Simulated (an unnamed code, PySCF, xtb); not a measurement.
Gas-phase reaction 2 R1 → P1, each structure at its B3LYP-D3(BJ)/def2-SVP stationary point, reached from a drawn start (curvature not checked).
R1: Cl3Ga (SMILES [Cl][Ga]([Cl])[Cl]), charge 0, multiplicity 1.
P1, Cl6Ga2 (SMILES [Cl][Ga-]1([Cl])[Cl+][Ga-]([Cl])([Cl])[Cl+]1) (charge 0, multiplicity 1):
```xyz
8

Ga     0.000     0.000     1.659
Ga     0.000     0.000    -1.659
Cl     1.671     0.000     0.000
Cl    -1.671     0.000     0.000
Cl     0.000     1.888     2.661
Cl     0.000    -1.888     2.661
Cl     0.000     1.888    -2.661
Cl     0.000    -1.888    -2.661
```

P less R. No zero-point or thermal terms; no spin–orbit coupling.

Run with the unnamed code with Gaussian orbitals; PySCF for the D3/D4 terms; xtb for the GFN methods. No computed number here is a measurement.

One of these levels gives -17.94 kcal/mol for the reaction energy. Which?
A. GFN2-xTB
B. PBE-D3(BJ)/def2-TZVPP
C. HF/def2-QZVPP
D. HF/def2-SVP

D, HF/def2-SVP. The others give -37.04 (GFN2-xTB), -13.60 (HF/def2-QZVPP), -24.27 (PBE-D3(BJ)/def2-TZVPP)
